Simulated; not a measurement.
Values are calculated unless marked as measured or tabulated.
Mt, configuration [Rn] 5f13 6d8 7s2 (a chosen configuration; the ground configuration is not known). Code: a radial shooting solver on a logarithmic mesh with Libxc functionals. Model: scalar-relativistic Kohn-Sham, SCAN, spin-polarised, spherical densities, finite nucleus; open shells are filled with parallel spins first (spin-orbit coupling, left out, can overturn this in heavy ions); meta-GGA in the generalised Kohn-Sham scheme; Fermi nuclear charge, rms radius 6.02 fm (estimated from 0.836 A^(1/3) + 0.57 fm).

Normalised radial functions P(r) = r R(r), r in bohr:

r	7s down
0.001178	0.0486
0.001609	0.0549
0.002198	0.0601
0.003003	0.0629
0.004102	0.0611
0.005604	0.0523
0.007656	0.0337
0.01046	0.0039
0.01429	-0.0348
0.01952	-0.0724
0.02667	-0.0894
0.03644	-0.0619
0.04978	0.0171
0.068	0.1053
0.0929	0.1100
0.1269	-0.0208
0.1734	-0.1619
0.2369	-0.0847
0.3236	0.1683
0.4421	0.1938
0.604	-0.1401
0.8251	-0.3530
1.127	-0.0707
1.54	0.4385
2.104	0.7059
2.874	0.6186
3.927	0.3575
5.364	0.1341
7.329	0.0305

7s down: eigenvalue -8.440 eV, 6 radial nodes at r = 0.0108, 0.0470, 0.122, 0.264, 0.539, 1.18 bohr, <r> = 2.64 bohr, 90 % of the charge inside 3.89 bohr.

The calculation behind this needed 0.32 s on one thread (processor not recorded).
